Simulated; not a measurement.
The numbers below are computed, except where a source is named.
Species: the zirconium ion Zr0.75+. Configuration: [Kr] 5s2 4d(up 1, down 0.25) (fractional occupations, a model configuration). Level of theory: scalar-relativistic Kohn-Sham, PBEsol, spin-polarised, spherical densities, point nucleus (a radial shooting solver on a logarithmic mesh with Libxc functionals).

Normalised radial functions P(r) = r R(r), r in bohr:

```
   r/bohr * 4p up, o 5s up (the largest magnitude, 0.96, reaches the edge; | marks zero, & curves that meet)
 0.006125                             *o
 0.007074                             *o
  0.00817                             * o
 0.009435                             |*o
   0.0109                             |*o
  0.01258                             |*o
  0.01453                             |*o
  0.01678                             | &
  0.01938                             | &
  0.02239                             | o*
  0.02585                             | o*
  0.02986                             | o *
  0.03448                             |o   *
  0.03982                             |o   *
  0.04599                             o     *
  0.05311                            o|      *
  0.06134                            o|       *
  0.07084                           o |        *
  0.08181                          o  |        *
  0.09448                          o  |        *
   0.1091                          o  |       *
    0.126                          o  |     *
   0.1455                          o  |   *
   0.1681                            o*
   0.1941                         *   o
   0.2242                      *      | o
   0.2589                  *          |   o
    0.299                *            |    o
   0.3453               *             |    o
   0.3988                *            |    o
   0.4606                    *        |  o
   0.5319                          *  o
   0.6143                          o  |   *
   0.7094                       o     |           *
   0.8193                     o       |                  *
   0.9462                    o        |                       *
    1.093                     o       |                          *
    1.262                         o   |                          *
    1.457                             o                        *
    1.683                             |    o              *
    1.944                             |         o     *
    2.245                             |          *  o
    2.593                             |      *         o
    2.994                             |   *             o
    3.458                             | *              o
    3.994                             |*            o
    4.612                             *          o
    5.326                             *       o
    6.151                             *    o
    7.104                             *  o
    8.204                             *o
    9.475                             &
    10.94                             &
```

4p up: eigenvalue -39.632 eV, 2 radial nodes at r = 0.170, 0.564 bohr, <r> = 1.36 bohr, 90 % of the charge inside 2.02 bohr. 5s up: eigenvalue -9.430 eV, 4 radial nodes at r = 0.0471, 0.190, 0.535, 1.45 bohr, <r> = 3.36 bohr, 90 % of the charge inside 4.88 bohr.

Cost: the calculation behind this needed 0.16 s on one thread (processor not recorded).
